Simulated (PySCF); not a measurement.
Task: Give a PBE0-D3(BJ)/def2-SVP geometry of `CCS[SiH2]N[SiH3]`.

Result: 
```xyz
17
C2H11NSSi2 angstrom
C     -2.9028   -0.2527    0.0573
C     -2.2188    1.0843    0.2612
S     -0.5867    0.9728    1.0880
Si     0.5929    0.1324   -0.4964
N      2.2354    0.6462   -0.3029
Si     3.6576   -0.3043    0.0338
H     -3.9072   -0.1114   -0.3737
H     -3.0069   -0.7924    1.0102
H     -2.3331   -0.8972   -0.6306
H     -2.8142    1.7340    0.9203
H     -2.0936    1.6215   -0.6923
H     -0.0400    0.6177   -1.7661
H      0.6264   -1.3592   -0.5106
H      2.3612    1.6557   -0.2648
H      3.2928   -1.7368   -0.1611
H      4.7732    0.0614   -0.8933
H      4.1604   -0.1130    1.4308
```

Any rigid rotation of these coordinates is as good. Atoms count from 1 in this order. Of the pairs four or more bonds apart, Si4···H9 is among the closest relative to their van der Waals radii: 3.10 Å, 94 % of the sum of Bondi's values. N5 (nitrogen bridging silicon atoms) is planar (angles 129.3°, 115.6° and 114.6°, sum 359.5°, 0.06 Å off the plane of its three neighbours). Si6 (SiH3 silicon) is tetrahedral (angles from 107.3° to 112.6°). Si4 (SiH2 silicon) is distorted tetrahedral (angles from 105.4° to 114.3°).

Bonds between heavy atoms (Å): C1–C2 1.516, C2–S3 1.833, S3–Si4 2.147, Si4–N5 1.732, N5–Si6 1.743.

Computed, not measured: PySCF, PBE0-D3(BJ)/def2-SVP geometry optimisation, gas phase.

Point group: C1 (no symmetry element, even within 0.4 Å). Stationary, but not proved a minimum. The numbers are those of one conformer (C1–C2–S3–Si4 72°, C2–S3–Si4–N5 152°, S3–Si4–N5–Si6 115°).

On an Arm Neoverse V2 with one thread, shared host, this took 2.8 min of wall time and 0.67 GiB of memory at its peak. These figures are those of the optimisation.
